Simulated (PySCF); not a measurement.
**The second ionisation energy along group 16**

Calculated with PySCF 2.14 from differences of total energies of unrestricted determinants, without spin-orbit coupling. Values in eV. The last column holds reference values (NIST; (s) semi-empirical, (t) theoretical, else measured). Unmarked ones compare directly (S terms, centres of terms, or small fine structure); those marked * lie between the lowest fine-structure levels and include a spin-orbit shift.

```tsv
element	configurations	UHF	MP2 (valence)	SCS-MP2 (valence)	CCSD (valence)	CCSD(T) (valence)	reference
O (cc-pVTZ, non-relativistic)	[He] 2s2 2p3 → [He] 2s2 2p2	34.568	35.190	34.934	35.010	35.018	35.121 *
S (cc-pV(T+d)Z, non-relativistic)	[Ne] 3s2 3p3 → [Ne] 3s2 3p2	22.720	23.336	23.149	23.268	23.306	23.338 *
Se (cc-pVTZ-PP with ECP10MDF, ECP)	[Ar] 3d10 4s2 4p3 → [Ar] 3d10 4s2 4p2	20.840	21.345	21.194	21.310	21.338	21.196 ± 0.01 *
Te (cc-pVTZ-PP with ECP28MDF, ECP)	[Kr] 4d10 5s2 5p3 → [Kr] 4d10 5s2 5p2	18.356	18.782	18.657	18.764	18.790	18.6 ± 0.4 *
Po (cc-pVTZ-PP with ECP60MDF, ECP)	[Xe] 4f14 5d10 6s2 6p3 → [Xe] 4f14 5d10 6s2 6p2	17.475	17.824	17.716	17.832	17.851	19.3 ± 1.7 (s) *
```

For Po a determinant mixes LS terms or the coupling is close to jj, so these rows are model values.

"Valence" correlates the outer s and p shells and, in groups 3 to 12 and the f block, the outer d or f shell, open or full, or the next shell where the ion has no valence electron left; the wider scheme adds the next inner shell.
